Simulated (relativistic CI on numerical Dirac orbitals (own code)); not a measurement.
# Sg XL: sensitivity of the levels to the model

Base calculation: Dirac-Coulomb-Breit CI, orbitals from a KLI potential per configuration, QED by a radiative potential, unscaled Slater integrals.

CI space (outside the closed core [Kr] 4d10): 4f14.5s2.5p5, 4f14.5s.5p6, 4f14.5s2.5p4.5d, 4f14.5s2.5p4.5f, 4f14.5s.5p5.5d, 4f14.5s2.5p4.5g, 4f14.5s.5p5.5f, 4f13.5s2.5p6, 4f14.5s2.5p3.5d.5f, 4f14.5s.5p5.5g, 4f14.5p6.5d, 4f14.5s2.5p4.6s, 4f14.5s.5p4.5d2. Double excitations out of closed p, d and f shells are left out; levels of such configurations are missing from the list, as are those of other unlisted configurations, and high levels can miss mixing partners.

The lowest level and the first level of each name with at least 55 % of one term (blank where a level has no safe partner in the second run):

| Level | Base (eV) | Shift (eV) |
| --- | --- | --- |
| 4f14.5s2.5p5 2P°_3/2 | 0.000 | 0.000 |
| 4f14.5s2.5p4.5d 2D_3/2 | 153.614 | +1.021 |
| 4f14.5s2.5p4.5d 4F_9/2 | 174.195 | +1.091 |
| 4f14.5s2.5p4.5d 2P_1/2 | 177.567 | +1.563 |
| 4f14.5s2.5p5 2P°_1/2 | 178.505 | +0.538 |
| 4f14.5s.5p6 2S_1/2 | 280.678 | +2.518 |
| 4f14.5s2.5p4.5d 4D_1/2 | 316.670 | +1.687 |
| 4f14.5s2.5p4.5d 2G_7/2 | 324.506 | +1.913 |
| 4f14.5s2.5p4.5d 2G_9/2 | 354.438 | +1.747 |
| 4f14.5s2.5p4.5f 4D°_1/2 | 367.199 |  |
| 4f14.5s2.5p4.5f 4G°_11/2 | 374.566 |  |
| 4f14.5s2.5p4.5f 2F°_7/2 | 381.497 |  |
| 4f14.5s.5p5.5d 4P°_1/2 | 422.403 |  |
| 4f14.5s.5p5.5d 4P°_3/2 | 427.014 |  |

At this charge energies of transitions that change n are usually good to better than 1 %, and those within a shell (Δn = 0) to a few per cent.

**Question.** One thing was changed in a second run, which moved the levels as shown. Which?
A. P86 correlation estimate
B. only the first 3 configurations
C. QED terms removed
D. Breit term removed

**Answer.** B. Only the first 3 configurations. With fewer configurations the levels that remain lose their mixing partners.

LS names give the leading component of a level, which can be under half, so a name can repeat, a term be missing and a line seem to break the LS rules.

Cost: of two timed runs behind this, the shorter needed 0.31 s of wall time and the longer 1.9 s, on one thread of Arm Neoverse N1. The hosts were shared with other jobs.
